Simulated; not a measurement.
Results of a calculation; reference values are marked as such.
Effect of the nuclear size on neutral moscovium, [Rn] 5f14 6d10 7s2 7p3. Code: a radial shooting solver on a logarithmic mesh with Libxc functionals. Model: Dirac Kohn-Sham, exchange-only LDA, spin-unpolarised, spherical densities, finite nucleus; open shells fill j = l - 1/2 first; Fermi nuclear charge, rms radius 6.1 fm. The rms radius is varied about that value; shifts are against it.

| rms radius (fm) | total energy shift (eV) | density at nucleus (e/bohr^3) | 1s1/2 shift (meV) | 2s1/2 shift (meV) | 6s1/2 shift (meV) | 6p1/2 shift (meV) | 7s1/2 shift (meV) | 7p1/2 shift (meV) | 7p3/2 shift (meV) |
|---|---|---|---|---|---|---|---|---|---|
| 5.4017 | -795 | 5.182e+07 | -278000 | -61600 | -331 | -51.4 | -44.0 | -1.88 | 2.46 |
| 5.7435 | -408 | 4.874e+07 | -143000 | -31600 | -170 | -26.5 | -22.5 | -0.966 | 1.26 |
| 6.1036 | 0 | 4.587e+07 | 0.000 | 0.000 | 0.000 | 0.000 | 0.000 | 0.000 | 0.000 |
| 6.6407 | 609 | 4.217e+07 | 213000 | 47100 | 253 | 39.7 | 33.6 | 1.45 | -1.89 |
| 7.5196 | 1610 | 3.724e+07 | 562000 | 124000 | 666 | 105 | 88.2 | 3.86 | -5.01 |

Slopes of the eigenvalues against <r^2> in GHz/fm^2, as finite differences over the two radii next to the reference (eigenvalue slopes, not the field-shift constants of lines): 1s1/2 7740000, 2s1/2 1710000, 6s1/2 9200, 6p1/2 1440, 7s1/2 1220, 7p1/2 52.7, 7p3/2 -68.7.

Time and hardware: 5 timed runs behind this took 0.17 s of wall time each, on one thread (processor not recorded).
